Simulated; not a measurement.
`CCCCCCCC[Si](C)(C)Cl`. Total charge 0; singlet. Geometry PBE-D4/def2-SVP.

```xyz
35

C    -1.300    2.781   -3.486
C    -0.197    1.725   -3.598
C    -0.705    0.274   -3.614
C    -1.508   -0.165   -2.379
C    -0.744   -0.074   -1.053
C    -1.527   -0.629    0.143
C    -0.821   -0.483    1.499
C     0.502   -1.258    1.619
Si    1.328   -1.183    3.316
C     2.917   -2.191    3.339
C     1.628    0.591    3.872
Cl   -0.008   -2.056    4.699
H    -2.051    2.667   -4.296
H    -1.844    2.713   -2.521
H    -0.887    3.808   -3.557
H     0.387    1.901   -4.528
H     0.530    1.859   -2.766
H    -1.334    0.124   -4.520
H     0.166   -0.408   -3.736
H    -2.445    0.432   -2.303
H    -1.842   -1.215   -2.529
H    -0.473    0.986   -0.842
H     0.222   -0.616   -1.157
H    -1.756   -1.705   -0.036
H    -2.514   -0.117    0.195
H    -0.637    0.597    1.696
H    -1.508   -0.823    2.305
H     1.251   -0.885    0.883
H     0.343   -2.332    1.372
H     2.722   -3.243    3.048
H     3.654   -1.766    2.626
H     3.372   -2.192    4.349
H     2.099    0.615    4.876
H     2.303    1.110    3.159
H     0.677    1.157    3.925
```

Estimate the orbital energies around the gap (eV) with HF/STO-3G, PBE-D4/def2-SVP, PBE-D4/def2-TZVP, r2SCAN-D4/def2-TZVP, PBE0-D4/def2-SVP.


```
orbital  HF/STO-3G  PBE-D4/def2-SVP  PBE-D4/def2-TZVP  r2SCAN-D4/def2-TZVP  PBE0-D4/def2-SVP
 HOMO−9     -11.83            -8.25             -8.31                -8.64             -9.72
 HOMO−8     -11.72            -7.91             -8.00                -8.34             -9.37
 HOMO−7     -11.33            -7.78             -7.85                -8.17             -9.22
 HOMO−6     -11.25            -7.63             -7.74                -8.06             -9.07
 HOMO−5     -11.10            -7.59             -7.68                -8.00             -9.04
 HOMO−4     -11.00            -7.38             -7.46                -7.76             -8.79
 HOMO−3     -10.85            -7.36             -7.43                -7.71             -8.76
 HOMO−2     -10.46            -7.18             -7.27                -7.56             -8.58
 HOMO−1      -9.55            -6.77             -6.96                -7.28             -8.18
   HOMO      -9.36            -6.58             -6.70                -6.98             -7.93
   LUMO       9.47             0.57              0.01                 0.65              1.39
 LUMO+1      12.47             0.64              0.31                 0.76              1.58
 LUMO+2      13.68             0.83              0.34                 0.98              1.68
 LUMO+3      13.93             1.22              0.62                 1.27              2.08
 LUMO+4      15.25             1.37              0.80                 1.46              2.25
 LUMO+5      15.62             1.42              0.87                 1.50              2.29
```

Time and hardware: 5 timed runs behind this (inputs of 35 atoms) took 0.9 to 23 s of wall time each (median 13 s), on 4 threads of Arm Neoverse V1. Of these: PBE-D4/def2-SVP single point, 6 s; PBE0-D4/def2-SVP single point, 13 s; PBE-D4/def2-TZVP single point, 16 s; r2SCAN-D4/def2-TZVP single point, 23 s. Launch command: `dft run in.yaml --threads 4 --pin off --events-out ev --progress --plain --max-ram 6963MiB`. This isn't a like-for-like benchmark. The hosts were shared, so the times are rough. The program was a development build.
